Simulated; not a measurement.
Values are calculated unless marked as measured or tabulated.
The mendelevium ion Md2+, configuration [Hg] 5f13 6p5.75 7s0.25 (fractional occupations, a model configuration). Code: a radial shooting solver on a logarithmic mesh with Libxc functionals. Model: non-relativistic Kohn-Sham, Tao-Mo meta-GGA, spin-polarised, spherical densities, point nucleus; open shells are filled with parallel spins first (spin-orbit coupling, left out, can overturn this in heavy ions); meta-GGA in the generalised Kohn-Sham scheme; relativity is left out, which matters for an element this heavy.

Local quantities along the radius. ELF = 1/(1 + alpha^2) is the electron localisation function; alpha = (tau - tau_W)/tau_unif compares the Pauli kinetic energy density with that of the uniform gas (summed over spins); 4 pi r^2 rho is in e/bohr; -r V(r) is the screened charge that the Kohn-Sham potential of spin up presents (atomic units).

| r (bohr) | ELF | alpha | 4 pi r^2 rho | -r V(r) |
|---|---|---|---|---|
| 0.0008041 | 0.999 | 0.02549 | 5.154 | 100.5 |
| 0.001107 | 0.999 | 0.02768 | 9.193 | 100.3 |
| 0.001525 | 0.999 | 0.03101 | 16.03 | 100.1 |
| 0.0021 | 0.999 | 0.03627 | 27.06 | 99.68 |
| 0.002892 | 0.998 | 0.04504 | 43.76 | 99.16 |
| 0.003983 | 0.996 | 0.06071 | 66.67 | 98.45 |
| 0.005485 | 0.992 | 0.09147 | 93.71 | 97.48 |
| 0.007553 | 0.975 | 0.1593 | 118.4 | 96.18 |
| 0.0104 | 0.903 | 0.3276 | 131.2 | 94.42 |
| 0.01432 | 0.642 | 0.7468 | 128.0 | 92.06 |
| 0.01973 | 0.355 | 1.348 | 123.0 | 89.15 |
| 0.02717 | 0.424 | 1.166 | 141.9 | 85.53 |
| 0.03741 | 0.670 | 0.7016 | 180.0 | 81.03 |
| 0.05152 | 0.647 | 0.7389 | 188.3 | 75.43 |
| 0.07095 | 0.402 | 1.220 | 166.8 | 68.79 |
| 0.09771 | 0.539 | 0.9257 | 181.8 | 61.28 |
| 0.1346 | 0.639 | 0.7520 | 179.1 | 52.95 |
| 0.1853 | 0.349 | 1.365 | 133.4 | 44.02 |
| 0.2552 | 0.638 | 0.7537 | 146.1 | 35.24 |
| 0.3514 | 0.615 | 0.7911 | 101.7 | 27.00 |
| 0.4839 | 0.262 | 1.680 | 51.33 | 19.73 |
| 0.6665 | 0.696 | 0.6607 | 54.33 | 13.64 |
| 0.9178 | 0.498 | 1.004 | 32.00 | 8.729 |
| 1.264 | 0.396 | 1.234 | 15.62 | 5.674 |
| 1.741 | 0.571 | 0.8669 | 7.697 | 3.995 |
| 2.397 | 0.361 | 1.330 | 2.130 | 2.976 |
| 3.301 | 0.040 | 4.927 | 0.3243 | 2.511 |
| 4.546 | 0.149 | 2.386 | 0.06756 | 2.460 |
| 6.26 | 0.854 | 0.4129 | 0.01123 | 2.214 |
| 8.621 | 0.990 | 0.1027 | 0.0004890 | 2.089 |

On this mesh the ELF has minima near r = 0.023, 0.071, 0.19, 0.48, 1.1, 3.9 bohr, which separate the shells, and maxima near 0.044 (0.70), 0.11 (0.65), 0.30 (0.72), 0.67 (0.70), 1.7 (0.57).

Timing: the run behind this took 0.29 s (wall time) on one thread (processor not recorded).
